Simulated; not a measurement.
Q: The mean radii <r> (bohr) of the occupied orbitals of an atom or ion are listed with their occupations. All-electron calculation, scalar-relativistic Kohn-Sham, LDA (Slater exchange, Perdew-Wang correlation), spin-unpolarised, spherical densities, finite nucleus; Fermi nuclear charge, rms radius of each element as measured or else 0.836 A^(1/3) + 0.57 fm. Program: a radial shooting solver on a logarithmic mesh with Libxc functionals.

| orbital | occ. | <r> |
|---|---|---|
| 1s | 2 | 0.008808 |
| 2s | 2 | 0.03709 |
| 2p | 6 | 0.03877 |
| 3s | 2 | 0.09766 |
| 3p | 6 | 0.1093 |
| 3d | 10 | 0.1015 |
| 4s | 2 | 0.2082 |
| 4p | 6 | 0.2387 |
| 4d | 10 | 0.2470 |
| 4f | 14 | 0.2331 |
| 5s | 2 | 0.4066 |
| 5p | 6 | 0.4780 |
| 5d | 10 | 0.5353 |
| 6s | 2 | 0.8022 |
| 5f | 14 | 0.6112 |
| 6p | 6 | 0.9995 |
| 6d | 10 | 1.299 |
| 7s | 2 | 1.790 |
| 7p | 6 | 2.692 |

Name the element and its charge.

A: Z = 118, oganesson, charge 0: Og in [Rn] 5f14 6d10 7s2 7p6. The 1s radius gives Z: for a bare nucleus <r> = (2 gamma + 1)/(2Z) with gamma = sqrt(1 - (Z/c)^2), 0.008546 bohr for Z = 118, and screening makes it slightly larger (0.008808 here). The occupations add up to 118, and the charge is Z minus that.

Cost: the calculation behind this took 0.22 s of wall time on one thread (processor not recorded).
